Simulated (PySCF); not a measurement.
A species of formula C6H11N has this rotational fingerprint, computed with PBE0/pcSseg-1 in PySCF (dipole) on a GFN2-xTB geometry, gas phase:

* Rotational constants: A = 10997, B = 860.8, C = 849.6 MHz
* Dipole components: |μa| = 0.34 D, |μb| = 0.76 D, |μc| = 0.35 D
* Inertial defect: -38.18 u·Å²
* κ: -1.00

**Question.** Which candidate fits, each taken in the one conformer that was computed?
A. `[CH2:1]=[CH:2][C@@H:3]1[CH2:4][CH2:5][CH2:6][NH:7]1` with C1–C2–C3–C4 136°, C2–C3–C4–C5 -145°, C3–C4–C5–C6 -5°, C4–C5–C6–N7 27°, C5–C6–N7–C3 -39°
B. `[CH3:1][C:2]#[C:3][CH2:4][CH2:5][NH:6][CH3:7]` with C3–C4–C5–N6 179°, C4–C5–N6–C7 69°
C. `[CH2:1]=[CH:2]/[C:3]([CH3:4])=[N:5]\[CH2:6][CH3:7]` with C1–C2–C3–C4 0°, C3–N5–C6–C7 180°
D. `[CH3:1][C:2]#[C:3][CH2:4][N:5]([CH3:6])[CH3:7]` with C3–C4–N5–C6 -63°

**Answer.** B. It is CC#CCCNC, a near-prolate asymmetric top, point group C1. The candidates at the same level (rigid rotor, commonest isotopes):

```
         SMILES  A (MHz)  B (MHz)  C (MHz)  μa (D)  μb (D)  μc (D)  Δ (u·Å²)  point group                        rotor
     CC#CCN(C)C     4894     1331     1325    0.92    0.01    0.70   -101.78            –                            –
       CC#CCCNC    10997    860.8    849.6    0.34    0.76    0.35    -38.18           C1  near-prolate asymmetric top
  C=C/C(C)=N\CC     5447     1439     1163    1.41    1.34    0.00     -9.45           Cs               asymmetric top
C=C[C@@H]1CCCN1     5691     1932     1582    0.69    0.89    0.67    -30.86           C1               asymmetric top
```

`C=C/C(C)=N\CC` has B 67 % too high; `CC#CCN(C)C` has C 56 % too high; `C=C[C@@H]1CCCN1` has B 124 % too high. No structure here is proved a minimum.

Run times: 4 timed runs behind this (PBE0/pcSseg-1 NMR shielding; inputs of 18 atoms) took 22 to 74 s of wall time each, on one thread of Arm Neoverse V1 or Intel Xeon at 2.5 GHz (where recorded). Some hosts were shared with other jobs.
